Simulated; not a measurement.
Born–Oppenheimer molecular dynamics of AlFH7NO2 (12 atoms, charge 0, multiplicity 1). It starts from a rough guess of a transition structure, not a stationary point.

Theory: UKS B3LYP-D4/STO-3G.

```json
{"ensemble": "NVE (velocity Verlet)", "time step": "0.5 fs", "steps asked": "150", "starting velocities drawn for": "300 K", "seed": "982394"}
```

First frame:

```xyz
12
Properties=species:S:1:pos:R:3
Al -0.991 -0.848 -0.274
H -0.524 1.065 -0.631
O -0.752 -1.643 -1.683
O -2.230 -0.871 0.796
H 1.333 0.110 0.731
F 0.811 -0.974 0.820
H 0.340 1.347 -0.250
N 1.517 1.387 0.392
H -0.564 -2.198 -2.423
H -2.790 -0.926 1.552
H 1.539 2.015 1.180
H 2.312 1.536 -0.209
```

What does the run give?

All steps were run.

```
steps done                                               : 150
time covered                                             : 75 fs
mean temperature over the second half                    : 1580 K
spread of the potential energy over the second half      : 26.1 meV per atom
mean potential energy of the second half above the start : -138.3 meV per atom
```

The conserved energy stayed within 1 meV per atom of its start (net change -0.26 meV per atom), so the integration is sound. The kinetic energy rose, since the run started high on the potential surface and went downhill. It ends in pieces (AlFH2O2 + H2 + H3N), so much of that is their flight and rotation, not heat. A run of 0.075 ps of so small a system gives no equilibrium averages. The orbitals were unrestricted but ended closed-shell. Limits of this set-up: minimal basis.

What happens to the structure?

The planned step would form Al1–F6, H5–N8, H2–H7 and break Al1–H2, H5–F6, H7–N8. These pairs go: Al1–F6 2.11 → 1.79 Å, H5–N8 1.33 → 1.14 Å, H2–H7 0.99 → 0.77 Å, Al1–H2 2.00 → 4.18 Å, H5–F6 1.21 → 1.72 Å, H7–N8 1.34 → 5.19 Å. In the last frame they stand as after the step (other bonds may differ from the relaxed reactants and products). It ends as AlFH2O2 + H2 + H3N. Pairs count as bonded within 1.25 times the sum of covalent radii (0.12 Å more for H–H). This is one draw of velocities; another would differ in detail.

How do temperature and energy run in time?


```json
{"time (fs)": "0", "T (K)": "300", "potential energy less start (eV)": "0.000", "conserved less start (meV/atom)": "0.00"}
{"time (fs)": "2.5", "T (K)": "475", "potential energy less start (eV)": "-0.232", "conserved less start (meV/atom)": "-0.51"}
{"time (fs)": "5", "T (K)": "538", "potential energy less start (eV)": "-0.308", "conserved less start (meV/atom)": "-0.04"}
{"time (fs)": "7.5", "T (K)": "1135", "potential energy less start (eV)": "-1.085", "conserved less start (meV/atom)": "-0.48"}
{"time (fs)": "10", "T (K)": "1326", "potential energy less start (eV)": "-1.338", "conserved less start (meV/atom)": "-1.00"}
{"time (fs)": "12.5", "T (K)": "1474", "potential energy less start (eV)": "-1.524", "conserved less start (meV/atom)": "-0.55"}
{"time (fs)": "15", "T (K)": "2168", "potential energy less start (eV)": "-2.422", "conserved less start (meV/atom)": "-0.54"}
{"time (fs)": "17.5", "T (K)": "2285", "potential energy less start (eV)": "-2.570", "conserved less start (meV/atom)": "-0.36"}
{"time (fs)": "20", "T (K)": "2035", "potential energy less start (eV)": "-2.249", "conserved less start (meV/atom)": "-0.56"}
{"time (fs)": "22.5", "T (K)": "1221", "potential energy less start (eV)": "-1.195", "conserved less start (meV/atom)": "-0.39"}
{"time (fs)": "25", "T (K)": "555", "potential energy less start (eV)": "-0.332", "conserved less start (meV/atom)": "-0.17"}
{"time (fs)": "27.5", "T (K)": "822", "potential energy less start (eV)": "-0.675", "conserved less start (meV/atom)": "-0.07"}
{"time (fs)": "30", "T (K)": "1784", "potential energy less start (eV)": "-1.927", "conserved less start (meV/atom)": "-0.69"}
{"time (fs)": "32.5", "T (K)": "1970", "potential energy less start (eV)": "-2.164", "conserved less start (meV/atom)": "-0.46"}
{"time (fs)": "35", "T (K)": "1882", "potential energy less start (eV)": "-2.050", "conserved less start (meV/atom)": "-0.51"}
{"time (fs)": "37.5", "T (K)": "1511", "potential energy less start (eV)": "-1.567", "conserved less start (meV/atom)": "-0.16"}
{"time (fs)": "40", "T (K)": "1254", "potential energy less start (eV)": "-1.238", "conserved less start (meV/atom)": "-0.37"}
{"time (fs)": "42.5", "T (K)": "1162", "potential energy less start (eV)": "-1.117", "conserved less start (meV/atom)": "-0.25"}
{"time (fs)": "45", "T (K)": "1255", "potential energy less start (eV)": "-1.236", "conserved less start (meV/atom)": "-0.12"}
{"time (fs)": "47.5", "T (K)": "1464", "potential energy less start (eV)": "-1.512", "conserved less start (meV/atom)": "-0.59"}
{"time (fs)": "50", "T (K)": "1366", "potential energy less start (eV)": "-1.381", "conserved less start (meV/atom)": "-0.21"}
{"time (fs)": "52.5", "T (K)": "1684", "potential energy less start (eV)": "-1.794", "conserved less start (meV/atom)": "-0.48"}
{"time (fs)": "55", "T (K)": "1782", "potential energy less start (eV)": "-1.919", "conserved less start (meV/atom)": "-0.28"}
{"time (fs)": "57.5", "T (K)": "1810", "potential energy less start (eV)": "-1.958", "conserved less start (meV/atom)": "-0.53"}
{"time (fs)": "60", "T (K)": "1617", "potential energy less start (eV)": "-1.708", "conserved less start (meV/atom)": "-0.43"}
{"time (fs)": "62.5", "T (K)": "1501", "potential energy less start (eV)": "-1.557", "conserved less start (meV/atom)": "-0.37"}
{"time (fs)": "65", "T (K)": "1544", "potential energy less start (eV)": "-1.609", "conserved less start (meV/atom)": "-0.11"}
{"time (fs)": "67.5", "T (K)": "1866", "potential energy less start (eV)": "-2.030", "conserved less start (meV/atom)": "-0.47"}
{"time (fs)": "70", "T (K)": "1951", "potential energy less start (eV)": "-2.139", "conserved less start (meV/atom)": "-0.44"}
{"time (fs)": "72.5", "T (K)": "1924", "potential energy less start (eV)": "-2.106", "conserved less start (meV/atom)": "-0.60"}
{"time (fs)": "75", "T (K)": "1610", "potential energy less start (eV)": "-1.696", "conserved less start (meV/atom)": "-0.26"}
```

The run took 9.4 min on 1 thread of Arm Neoverse V1, with other jobs on the host, peak memory 0.14 GiB.
